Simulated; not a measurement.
Consider the ligand exchange at the Si–C bond: `C[SiH]([SiH3])C=S` + `[AsH3]` → `C[SiH]([SiH3])[AsH2]` + `C=S`.

Program: an electronic-structure code. Geometries: PBE0-D4/def2-TZVP. ΔE: electronic, gas phase. CCSD(T)/CBS is the MP2 limit (def2-TZVPP, def2-QZVPP) plus CCSD(T) − MP2 in def2-TZVPP, frozen cores. This one scheme is used for every species. Functionals use def2-TZVPP. For As outer-core shells are correlated without core-valence functions, which leaves a few kJ/mol of doubt a bond. Scalar relativity is left out up to krypton. Each species was taken in one conformer, which may not be the lowest.

```tsv
level	ΔE (eV)
PBE-D4	-0.30
B2PLYP	-0.29
HF/def2-TZVPP	-0.31
SCS-MP2/def2-TZVPP	-0.30
CCSD/def2-TZVPP	-0.31
HF/def2-QZVPP	-0.30
MP2/def2-QZVPP	-0.32
CCSD/CBS(def2)	-0.32
```

Q: What does CCSD(T)/CBS give? (Best estimate.)

A: the program gave: -0.32 eV. The listed levels differ from it by 0.02, 0.03, 0.01, 0.02, 0.01, 0.02, 0.00, 0.00 eV.

Largest T1 diagnostic among the species: 0.016.

CCSD(T)/CBS has its own doubt, a few kJ/mol and more with outer-core shells, so smaller differences from it don't rank the levels.

Wall-clock times of runs on species here (4 to 13 atoms): PBE-D4/def2-TZVPP single point (4 runs), 0.35 to 3 s each; CCSD(T)/def2-TZVPP single point (4 runs), 0.95 s to 4.5 min each. They ran on 2 to 4 threads of Arm Neoverse V1 or Arm Neoverse V2 (where recorded). Some hosts were shared, so the times are rough. The program was a development build.
